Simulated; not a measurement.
Results of a calculation; reference values are marked as such.
The nuclear charge of the curium ion Cm2+ is varied continuously with 94 electrons held in [Rn] 5f8. Code: a radial shooting solver on a logarithmic mesh with Libxc functionals. Model: Dirac Kohn-Sham, PBE, spin-unpolarised, spherical densities, finite nucleus; open shells fill j = l - 1/2 first; Fermi nuclear charge, rms radius 5.8153 fm. By the Hellmann-Feynman theorem dE/dZ = E(electron-nucleus)/Z, the electronic potential at the nucleus (averaged over a nucleus of fixed radius).

Z = 95.5: E (hartree) -30915.6298; E(electron-nucleus)/Z (hartree) -842.525; HOMO 5f7/2; e(HOMO) (eV) -9.520; <r> HOMO (bohr) 1.396
Z = 95.6: E (hartree) -30999.9629; E(electron-nucleus)/Z (hartree) -844.136; HOMO 5f7/2; e(HOMO) (eV) -10.718; <r> HOMO (bohr) 1.375
Z = 95.7: E (hartree) -31084.4571; E(electron-nucleus)/Z (hartree) -845.749; HOMO 5f7/2; e(HOMO) (eV) -11.952; <r> HOMO (bohr) 1.355
Z = 95.8: E (hartree) -31169.1127; E(electron-nucleus)/Z (hartree) -847.364; HOMO 5f7/2; e(HOMO) (eV) -13.220; <r> HOMO (bohr) 1.337
Z = 95.9: E (hartree) -31253.9299; E(electron-nucleus)/Z (hartree) -848.981; HOMO 5f7/2; e(HOMO) (eV) -14.519; <r> HOMO (bohr) 1.320
Z = 96: E (hartree) -31338.9090; E(electron-nucleus)/Z (hartree) -850.600; HOMO 5f7/2; e(HOMO) (eV) -15.848; <r> HOMO (bohr) 1.305
Z = 96.1: E (hartree) -31424.0500; E(electron-nucleus)/Z (hartree) -852.222; HOMO 5f7/2; e(HOMO) (eV) -17.207; <r> HOMO (bohr) 1.290
Z = 96.2: E (hartree) -31509.3533; E(electron-nucleus)/Z (hartree) -853.845; HOMO 5f7/2; e(HOMO) (eV) -18.592; <r> HOMO (bohr) 1.276
Z = 96.3: E (hartree) -31594.8191; E(electron-nucleus)/Z (hartree) -855.471; HOMO 5f7/2; e(HOMO) (eV) -20.005; <r> HOMO (bohr) 1.262
Z = 96.4: E (hartree) -31680.4476; E(electron-nucleus)/Z (hartree) -857.099; HOMO 5f7/2; e(HOMO) (eV) -21.443; <r> HOMO (bohr) 1.250
Z = 96.5: E (hartree) -31766.2391; E(electron-nucleus)/Z (hartree) -858.730; HOMO 5f7/2; e(HOMO) (eV) -22.906; <r> HOMO (bohr) 1.237
Z = 96.6: E (hartree) -31852.1938; E(electron-nucleus)/Z (hartree) -860.363; HOMO 5f7/2; e(HOMO) (eV) -24.394; <r> HOMO (bohr) 1.226
Z = 96.7: E (hartree) -31938.3119; E(electron-nucleus)/Z (hartree) -861.999; HOMO 5f7/2; e(HOMO) (eV) -25.905; <r> HOMO (bohr) 1.214
Z = 96.8: E (hartree) -32024.5937; E(electron-nucleus)/Z (hartree) -863.637; HOMO 5f7/2; e(HOMO) (eV) -27.439; <r> HOMO (bohr) 1.204
Z = 96.9: E (hartree) -32111.0394; E(electron-nucleus)/Z (hartree) -865.278; HOMO 5f7/2; e(HOMO) (eV) -28.995; <r> HOMO (bohr) 1.193
Z = 97: E (hartree) -32197.6494; E(electron-nucleus)/Z (hartree) -866.922; HOMO 5f7/2; e(HOMO) (eV) -30.573; <r> HOMO (bohr) 1.183

The central difference of E at Z = 96 is -850.600 hartree, to compare with the third column; the second derivative is -16.2 hartree.

Time and hardware: 16 timed runs behind this took 0.19 to 0.23 s of wall time each (median 0.2 s), on one thread (processor not recorded).
